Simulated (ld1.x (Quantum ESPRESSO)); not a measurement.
## Pseudopotential generation for tin: TM, LDA (PZ), scalar-relativistic.

- Element: tin (Sn)
- Generator: ld1.x (Quantum ESPRESSO) 7.5
- Type: norm-conserving Troullier–Martins (Kleinman–Bylander form)
- Functional: LDA (PZ)
- Relativity: scalar-relativistic
- Frozen core: [Kr] 4d10
- Valence charge: 4
- Reference configuration: 5s2 5p2
- Partial waves: 5p (bound): rc 2.15 bohr; 5s (bound): rc 2.15 bohr
- Local potential: the s channel
- Core correction: none

All-electron outer shells of the reference configuration (LDA (PZ), scalar-relativistic, ld1.x):

```tsv
shell	level (eV)	outermost node (bohr)	outermost maximum (bohr)
4p	-89.56	0.41	0.79
4d	-25.90	0.39	0.88
5s	-10.81	0.98	2.01
5p	-3.87	1.09	2.55
```

What the tests gave:

```
Cutoffs needed           : 21 Ry and 30 Ry (the cutoffs (Ry, on a coarse ladder) from which the occupation-weighted sum of valence levels, in a spherical-Bessel basis at the reference potential, stays within 10 and 1 mRy of its value at 400 Ry)
Ghost test               : no extra level below or beside the all-electron valence levels (p, s, d, f tested) (spherical-Bessel basis up to 400 Ry, 20 bohr box)
Largest excitation error : +300 meV (all-electron minus pseudo) for 5s1 5p0, out of 7 test configurations
```

Generation and tests took about 2.9 s on one core of a shared server CPU.
